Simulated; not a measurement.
A set of 12 reactions (group exchange), with CCSD(T)/CBS values in kJ/mol:

| reaction | ΔE |
| --- | --- |
| `[NH2][GaH][O][SiH2]O` + `CCCS` → `C[CH2][GaH][NH2]` + `O[SiH2]OCS` | 143.9 |
| `CCCCS` + `BB` → `BBCC` + `CCS` | -34.3 |
| `ClB[SeH]` + `[SiH3]N[SiH3]` → `[SiH3]N[SiH2][SeH]` + `BCl` | 5.6 |
| `CC(C)S[SiH3]` + `BCCN` → `BCC(C)N` + `CCS[SiH3]` | -5.0 |
| `O[SiH2][AlH][SiH3]` + `O=C[SiH2][SiH3]` → `O=C[SiH]([SiH3])[SiH3]` + `O[SiH2][AlH2]` | -4.4 |
| `[InH2][B]1CN1` + BH₃ → `BB1CN1` + `[InH3]` | 11.0 |
| `[NH2][AlH][CH2]Cl` + `[SiH3][SiH2]Cl` → `[NH2][AlH][SiH]([SiH3])Cl` + `CCl` | -13.2 |
| `FBC(F)Cl` + `FB(F)Br` → `FBB(F)F` + `FC(Cl)Br` | 161.6 |
| `Br[SiH2]C1=CN1` + `O[SiH2]F` → `O[SiH](F)[SiH2]Br` + `C1=CN1` | 43.8 |
| `FC[SiH2][NH][AlH2]` + CH₄ → `C[SiH2][NH][AlH2]` + `CF` | 9.8 |
| `BNCC=C` + `N=CCS` → `BC(=N)CS` + `C=CCN` | 151.5 |
| `OB(Cl)O[SiH3]` + `O[SiH](F)[SiH3]` → `O[SiH](F)[SiH2][SiH3]` + `OB(O)Cl` | 80.7 |

Calculated with an electronic-structure code (gas phase, PBE0-D4/def2-TZVP geometries, no zero-point term in ΔE). CBS: MP2 limit from def2 TZ/QZ plus the TZ coupled-cluster correction, frozen cores. This one scheme is used for every species. Functionals use def2-TZVPP. B3LYP here is the variant with VWN-RPA as its local correlation; programs differ in this. def2 core potentials past Kr. For Br, Ga, In, Se outer-core shells are correlated without core-valence functions, which leaves a few kJ/mol of doubt a bond. Scalar relativity is left out up to krypton. Each species was taken in one conformer, which may not be the lowest. Close contacts that the SMILES don't draw, and that count in the energies: Cl···Al 2.70 Å in `[NH2][AlH][CH2]Cl`; Al···F 2.01 Å in `FC[SiH2][NH][AlH2]`; S···B 2.14 Å in `BC(=N)CS`.

(1) Give the mean, mean absolute and largest difference (level minus CCSD(T)/CBS, kJ/mol) for: r2SCAN-D4, PBE0-D4, B3LYP-D4, B2PLYP, PBE0, B3LYP, HF/def2-TZVPP, SCS-MP2/def2-TZVPP, CCSD/def2-TZVPP, HF/def2-QZVPP, MP2/def2-QZVPP, SCS-MP2/def2-QZVPP, HF/CBS(def2), CCSD/CBS(def2). (Estimate.)

The largest T1 diagnostic in the set is 0.016, for `O=C[SiH]([SiH3])[SiH3]` (customary mark 0.02).

CCSD(T)/CBS is a level of theory with its own doubt, and the functionals carry their triple-zeta basis error, so these figures describe this set and don't rank the functionals.

Answers

(1) The calculation gave: 
```csv
level,mean,mean absolute,largest
r2SCAN-D4,-2.9,5.6,-19.0
PBE0-D4,-6.8,7.5,-20.0
B3LYP-D4,-2.4,3.5,-14.2
B2PLYP,1.0,3.7,8.6
PBE0,-6.3,7.8,-18.8
B3LYP,-1.4,5.3,-15.9
HF/def2-TZVPP,6.9,11.5,39.4
SCS-MP2/def2-TZVPP,4.2,5.4,12.5
CCSD/def2-TZVPP,1.8,2.7,7.9
HF/def2-QZVPP,7.3,12.0,39.5
MP2/def2-QZVPP,3.1,4.5,11.9
SCS-MP2/def2-QZVPP,3.8,4.8,12.8
HF/CBS(def2),7.3,12.0,39.5
CCSD/CBS(def2),0.8,1.6,6.1
```

Wall times of runs on species here (4 to 15 atoms): PBE0-D4/def2-TZVPP single point (48 runs), 0.25 to 10 s each on 2 to 4 threads, plus one NVIDIA H100 GPU for one of the runs; r2SCAN-D4/def2-TZVPP single point (48 runs), 0.6 to 18 s each on 2 to 4 threads, plus one NVIDIA H100 GPU for one of the runs; PBE0-D4/def2-TZVP relaxation (48 runs), 0.85 s to 7.6 min each on 2 to 4 threads, plus one NVIDIA H100 GPU for one of the runs; PBE0-D4/def2-TZVP vibrational analysis (36 runs), 1.7 s to 6.6 min each on 2 to 4 threads. They ran on various AMD EPYC, Arm Neoverse and Intel Xeon processors (where recorded). Some hosts and some GPUs were shared, so the times are rough. The program was a development build.
